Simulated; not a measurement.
Reactions of `[F][Ga]([Cl])[Cl]`.

Gas-phase electronic energies from the program, PBE0-D4/def2-TZVP geometries. CCSD(T)/CBS adds triple-zeta CCSD(T) − MP2 to the extrapolated MP2 energy (def2 sets, frozen cores). This one scheme is used for every species. DFT in def2-TZVPP. def2 core potentials past Kr. For Br, Ga, Ge, I outer-core shells are correlated without core-valence functions, which leaves a few kJ/mol of doubt a bond. Scalar relativity is left out up to krypton. One conformer a species, not always the lowest.

| reaction | CCSD(T)/CBS(def2) (kJ/mol) |
| --- | --- |
| `[F][Ga]([Cl])[Cl]` + `[F][GaH2]` → 2 `[F][GaH][Cl]` | ? |
| `[F][Ga]([Cl])[Cl]` + HBr → `[Cl][Ga]([Cl])[Br]` + H–F | -52 |
| `[F][Ga]([Cl])[Cl]` + `[CH3][GeH2][C]#N` → `N#[C][Ga]([Cl])[Cl]` + `[CH3][GeH2][F]` | 11 |
| `[F][Ga]([Cl])[Cl]` + HI → `[Cl][Ga]([Cl])[I]` + H–F | -59 |
| `[F][Ga]([Cl])[Cl]` + HCl → `[Cl][Ga]([Cl])[Cl]` + H–F | -39 |
| `[F][Ga]([Cl])[Cl]` + CH₃OH → `C[O][Ga]([Cl])[Cl]` + H–F | 14 |
| `[F][Ga]([Cl])[Cl]` + `CCO` → `CC[O][Ga]([F])[Cl]` + HCl | 51 |
| `[F][Ga]([Cl])[Cl]` + `CC(C)C` → `C[C](C)(C)[Ga]([F])[Cl]` + HCl | ? |
| `[F][Ga]([Cl])[Cl]` + `O=C/C=C\O` → `[F][Ga-]1([Cl])[O]C=CC=[O+]1` + HCl | ? |
| `[F][Ga]([Cl])[Cl]` + `N=C=O` → `O=C=[N][Ga]([Cl])[Cl]` + H–F | -5 |

(1) Fill in the missing values. (Best estimate.)

Largest T1 diagnostic: 0.018, for `O=C/C=C\O`.

## Answers

(1) Computed: `[F][Ga]([Cl])[Cl]` + `[F][GaH2]` → 2 `[F][GaH][Cl]`: -22.3 kJ/mol; `[F][Ga]([Cl])[Cl]` + `CC(C)C` → `C[C](C)(C)[Ga]([F])[Cl]` + HCl: +106.4 kJ/mol; `[F][Ga]([Cl])[Cl]` + `O=C/C=C\O` → `[F][Ga-]1([Cl])[O]C=CC=[O+]1` + HCl: -63.5 kJ/mol.

Wall-clock times of runs on species here (2 to 16 atoms): PBE0-D4/def2-TZVPP single point (23 runs), 0.15 to 9.5 s each on 2 to 4 threads, plus one NVIDIA H100 GPU for 3 of the runs; PBE0-D4/def2-TZVP vibrational analysis (23 runs), 1.2 s to 4.5 min each on 2 to 4 threads, plus one NVIDIA H100 GPU for 3 of the runs. They ran on various AMD EPYC, Arm Neoverse and Intel Xeon processors (where recorded). Some hosts and some GPUs were shared with other jobs. The program was a development build.
